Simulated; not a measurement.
Exchange energies: the exact (Fock) value of the Kohn-Sham orbitals and density-functional approximations, in hartree. Species: Te4+ [Kr] 4d10 5s2; Kr3+ [Ar] 3d10 4s2 4p3; B+ [He] 2s2. All-electron calculation, non-relativistic Kohn-Sham, exchange-only B88, spin-polarised, spherical densities, point nucleus. Program: a radial shooting solver on a logarithmic mesh with Libxc functionals. Every spin shell is full or empty, so the densities are truly spherical. Functionals are evaluated on that one density, not self-consistently.

functional      Te4+      Kr3+        B+
exact       -167.576  -92.7330  -3.48215
LDA          -159.53   -87.597   -3.0309
PBE          -166.87   -92.374   -3.4489
revPBE       -167.10   -92.553   -3.4923
PW91         -167.57   -92.774   -3.4606
PW86         -167.24   -92.789   -3.5082
WC           -166.15   -91.851   -3.3762
AM05         -160.09   -88.026   -3.1270
EV93         -167.09   -92.777   -3.6472
APBE         -168.09   -93.153   -3.5039
TPSS         -167.08   -92.658   -3.4994
revTPSS      -166.03   -92.006   -3.4925
MS2          -166.58   -92.353   -3.5027
TASK         -163.87   -90.500   -3.3961
MVS          -167.69   -92.783   -3.4662

Time and hardware: 3 timed runs behind this took 0.18 to 0.45 s of wall time each, on one thread (processor not recorded).
